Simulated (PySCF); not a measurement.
Predicted microwave data (PBE0/def2-SVPD in PySCF (dipole) on a GFN2-xTB geometry, gas phase) for one isomer of C3H4F3OP:

| Quantity | Value |
| --- | --- |
| Rotational constants | A = 3640, B = 1080, C = 1014 MHz |
| Dipole components | \|μa\| = 0.95 D, \|μb\| = 2.00 D, \|μc\| = 0.78 D |
| Inertial defect | -108.41 u·Å² |
| κ | -0.95 |

**Question.** Which structure is it? (One computed conformer of each.)
A. `O=[P@@H]1C[C@H]1C(F)(F)F`
B. `O=P1(C(F)(F)F)CC1`

**Answer.** A. It is O=[P@@H]1C[C@H]1C(F)(F)F, a near-prolate asymmetric top, point group C1. The candidates at the same level (rigid rotor, commonest isotopes):

| SMILES | A (MHz) | B (MHz) | C (MHz) | μa (D) | μb (D) | μc (D) | Δ (u·Å²) | point group | rotor |
| --- | --- | --- | --- | --- | --- | --- | --- | --- | --- |
| O=[P@@H]1C[C@H]1C(F)(F)F | 3640 | 1080 | 1014 | 0.95 | 2.00 | 0.78 | -108.41 | C1 | near-prolate asymmetric top |
| O=P1(C(F)(F)F)CC1 | 2593 | 1512 | 1267 | 1.58 | 3.80 | 0.00 | -130.27 | Cs | asymmetric top |

`O=P1(C(F)(F)F)CC1` has B 40 % too high. No structure here is proved a minimum.

The values belong to the conformer `[O:1]=[P@@H:2]1[CH2:3][C@H:4]1[C:5]([F:6])([F:7])[F:8]`: C3–C4–C5–F6 -70°.

Time and hardware: of two timed runs behind this (TDDFT PBE0/def2-SVPD; inputs of 12 atoms), the shorter took 33 s of wall time and the longer 35 s, on one thread of Intel Xeon Platinum 8488C (where recorded). Some hosts were shared, so the times are rough.
